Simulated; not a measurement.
Values are calculated unless marked as measured or tabulated.
All-electron atom: the nobelium ion No21+ in [Hg] 5f1.

Level of theory: non-relativistic Kohn-Sham, LDA (Slater exchange, Perdew-Wang correlation), spin-unpolarised, spherical densities, point nucleus; relativity is left out, which matters for an element this heavy (a radial shooting solver on a logarithmic mesh with Libxc functionals).

Energy parts (Ry):
total: -65262.9499
kinetic: 65248.6073
electron-nucleus: -151888.2914
Hartree: 22343.7635
exchange-correlation: -967.0292

Orbitals (lengths in bohr, moments of r in powers of bohr; <r^-3> diverges for s and p1/2):
| orbital | occ. | eigenvalue (Ry) | <r^-3> | <1/r> | <r> |
|---|---|---|---|---|---|
| 1s | 2 | -9179.874 | - | 101.4 | 0.01482 |
| 2s | 2 | -1656.232 | - | 24.15 | 0.06179 |
| 2p | 6 | -1609.419 | 38820 | 24.21 | 0.05203 |
| 3s | 2 | -458.7936 | - | 9.603 | 0.1525 |
| 3p | 6 | -435.3256 | 8995 | 9.577 | 0.1443 |
| 3d | 10 | -391.3293 | 1656 | 9.540 | 0.1245 |
| 4s | 2 | -147.9988 | - | 4.451 | 0.3190 |
| 4p | 6 | -136.7521 | 2460 | 4.384 | 0.3165 |
| 4d | 10 | -115.6496 | 423.0 | 4.254 | 0.3088 |
| 4f | 14 | -86.17125 | 116.0 | 4.060 | 0.2884 |
| 5s | 2 | -58.67120 | - | 2.220 | 0.6190 |
| 5p | 6 | -53.83819 | 712.6 | 2.148 | 0.6333 |
| 5d | 10 | -45.07694 | 112.3 | 2.001 | 0.6653 |
| 5f | 1 | -33.88032 | 25.51 | 1.756 | 0.7292 |
| 6s | 2 | -30.38206 | - | 1.230 | 1.098 |
| 6p | 0 | -28.27228 | 253.6 | 1.185 | 1.136 |
| 7s | 0 | -18.76287 | - | 0.7917 | 1.720 |

The highest occupied level is 6s at -413.37 eV. The electron density at the nucleus is 7.681e+05 e/bohr^3. For comparison, the ionisation energy in NIST's Atomic Spectra Database is 475 eV (theoretical). In exact Kohn-Sham theory the highest level is minus the ionisation energy, but local and semilocal functionals leave it too shallow, through self-interaction and a potential that decays too fast; potentials with the right tail come closer. Virial ratio -V/T = 2.00022.

Beside tabulated values, note that spin-unpolarised runs miss the spin-polarisation part of the exchange energy of open shells.

The calculation behind this took 0.13 s (wall time) on one thread (processor not recorded).
